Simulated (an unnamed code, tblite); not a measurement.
Species of one formula, C₃H₇CuN₂Si (singlet), each relaxed with r2SCAN-D4/def2-SVP in the unnamed code.

The xTB rows come from tblite. Correlated methods freeze 19 core orbitals.

A: At CCSD(T)/def2-SVP, MP2/def2-TZVP, B2PLYP/def2-TZVP the test of the restricted singlet for broken spin symmetry was undecided. B: At CCSD(T)/def2-SVP, MP2/def2-TZVP, B2PLYP/def2-TZVP the test of the restricted singlet for broken spin symmetry was undecided.

Other spin states weren't relaxed.

A: Cu(IH)(SiH3) (C₃H₇CuN₂Si)

B: Cu(pzH)(SiH3) (C₃H₇CuN₂Si)

Task: Estimate which lies lowest at each level, and how far above it the others are (kcal/mol).

Result: 
| level | A | B |
| --- | --- | --- |
| GFN1-xTB | 0.0 | 3.3 |
| GFN2-xTB | 0.0 | 0.5 |
| HF/def2-SVP | 0.0 | 1.2 |
| HF/def2-TZVP | 0.0 | 0.7 |
| PBE-D4/def2-SVP | 0.0 | 0.3 |
| PBE-D4/def2-TZVP | 0.3 | 0.0 |
| BLYP-D4/def2-TZVP | 1.2 | 0.0 |
| r2SCAN-D4/def2-TZVP | 0.2 | 0.0 |
| PBE0-D4/def2-SVP | 0.0 | 0.5 |
| PBE0-D4/def2-TZVP | 0.1 | 0.0 |
| ωB97M-V/def2-TZVP | 0.0 | 1.0 |
| B2PLYP/def2-TZVP | 0.3 | 0.0 |
| MP2/def2-SVP | 2.1 | 0.0 |
| MP2/def2-TZVP | 1.1 | 0.0 |
| CCSD/def2-SVP | 0.5 | 0.0 |
| CCSD(T)/def2-SVP | 0.5 | 0.0 |
Point groups (tolerance 0.1 Å): A not assigned, B not assigned.

Time and hardware: 24 timed runs behind this (inputs of 14 atoms), on Arm Neoverse N1. Of these: wB97M-V/def2-TZVP single point in the unnamed code (2 runs), 31 s each on 4 threads. The hosts were shared with other jobs. The unnamed code was a development build.
